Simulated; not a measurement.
Values are calculated unless marked as measured or tabulated.
The einsteinium ion Es32+, 67 electrons, occupied as [Kr] 4d10 4f14 5s2 5p5.

Level of theory: non-relativistic Kohn-Sham, PBE, spin-polarised, spherical densities, point nucleus; open shells are filled with parallel spins first (spin-orbit coupling, left out, can overturn this in heavy ions); relativity is left out, which matters for an element this heavy (a radial shooting solver on a logarithmic mesh with Libxc functionals).

Energy parts (hartree):
| part | energy |
|---|---|
| total | -30099.9885 |
| kinetic | 30095.7953 |
| electron-nucleus | -68984.4991 |
| Hartree | 9240.6331 |
| exchange-correlation | -451.9177 |

Orbitals (lengths in bohr, moments of r in powers of bohr; r(90%) holds 90 % of the orbital's charge):
orbital	occ.	eigenvalue (hartree)	<r>	r(90%)
1s up	1	-4334.675	0.01527	0.0271
1s down	1	-4334.661	0.01527	0.0271
2s up	1	-792.1021	0.06370	0.0975
2s down	1	-792.0957	0.06370	0.0975
2p up	3	-769.4285	0.05367	0.0864
2p down	3	-769.4175	0.05367	0.0864
3s up	1	-229.8433	0.1575	0.229
3s down	1	-229.8356	0.1575	0.229
3p up	3	-218.5991	0.1490	0.221
3p down	3	-218.5895	0.1490	0.221
3d up	5	-197.6381	0.1287	0.198
3d down	5	-197.6288	0.1287	0.198
4s up	1	-84.37822	0.3289	0.466
4s down	1	-84.36315	0.3288	0.466
4p up	3	-79.03201	0.3265	0.468
4p down	3	-79.01576	0.3265	0.468
4d up	5	-69.05192	0.3188	0.467
4d down	5	-69.03516	0.3188	0.467
4f up	7	-55.17638	0.2979	0.453
4f down	7	-55.16024	0.2978	0.452
5s up	1	-41.31777	0.6130	0.850
5s down	1	-41.22718	0.6130	0.850
5p up	3	-38.93296	0.6230	0.868
5p down	2	-38.84277	0.6230	0.869
5d up	0	-34.59876	0.6423	0.905
5d down	0	-34.51087	0.6425	0.906
6s up	0	-24.70792	0.9962	1.36
6s down	0	-24.67036	0.9969	1.36

The highest occupied level is 5p down at -1057.0 eV. The density falls to 0.001 e/bohr^3 at r = 1.41 bohr. Spin moment in Bohr magnetons: 1. The spin density at the nucleus is -1.517 e/bohr^3 (1s -1.093, 2s 0.138, 3s 0.261, 4s -0.141, 5s -0.682). Virial ratio -V/T = 2.00014.

Time and hardware: the run behind this took 0.27 s on one thread (processor not recorded).
